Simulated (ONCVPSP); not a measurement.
## How hard is this Cr (Z = 24) ONCV potential?

ONCVPSP 4.0.1 input, shortened (lines: element, Z, core and valence counts, functional; n l f; lmax; l rc ep ncon nbas qcut; lloc lpopt rc5 dvloc0; l nproj debl; icmod fcfact rcfact), PBE, scalar-relativistic:

```
  Cr 24.00    5    2        4      upf
    1    0    2.00
    2    0    2.00
    2    1    6.00
    3    0    2.00
    3    1    6.00
    3    2    5.00
    4    0    1.00
    2
    0    2.95    0.00    5    9    2.60
    1    2.75    0.02    4    8    2.40
    2    2.20    0.00    5    9    8.50
    4    3    1.50    0.00
    0    2    3.80
    1    3    2.40
    2    2    3.70
    1    0.35    0.00
```

In the p channel the program set the typed energies aside and used 0.050, 2.450, 4.850 Ha.

Task: For each optimised wave give the share of its norm inside rc, the residual kinetic energy above qcut (Ha) and the cutoffs (Ha) for errors of 10, 1, 0.1 and 0.01 mHa per electron.

Result:

| wave | norm inside rc | residual KE | 10 mHa | 1 mHa | 0.1 mHa | 0.01 mHa |
| --- | --- | --- | --- | --- | --- | --- |
| 4s | 0.415 | 4.4e-04 | 1.6 | 2.9 | 10.5 | 23.5 |
| s projector 2 | 0.148 | 3.0e-01 | 20.5 | 31.5 | 35.2 | 38.9 |
| p projector 1 | 0.293 | 4.1e-04 | 0.8 | 2.2 | 6.8 | 22.7 |
| p projector 2 | 0.225 | 1.0e-01 | 6.0 | 15.3 | 30.6 | 35.0 |
| p projector 3 | 0.147 | 1.2e+00 | 11.4 | 40.6 | 47.5 | 60.0 |
| 3d | 0.815 | 4.3e-06 | 20.8 | 25.3 | 28.8 | 32.5 |
| d projector 2 | 0.189 | 1.7e-05 | 25.5 | 29.9 | 33.5 | 42.0 |

The occupied waves need 25 Ha and 29 Ha for 1 and 0.1 mHa. Note: no bound ghost flagged; GHOST(+) flagged for s at 86.6 eV, p at 176.9 eV. 1 of 4 tests not solved or not reliable.

Time and hardware: the ONCVPSP run behind this took 5.9 s on one thread (processor not recorded).
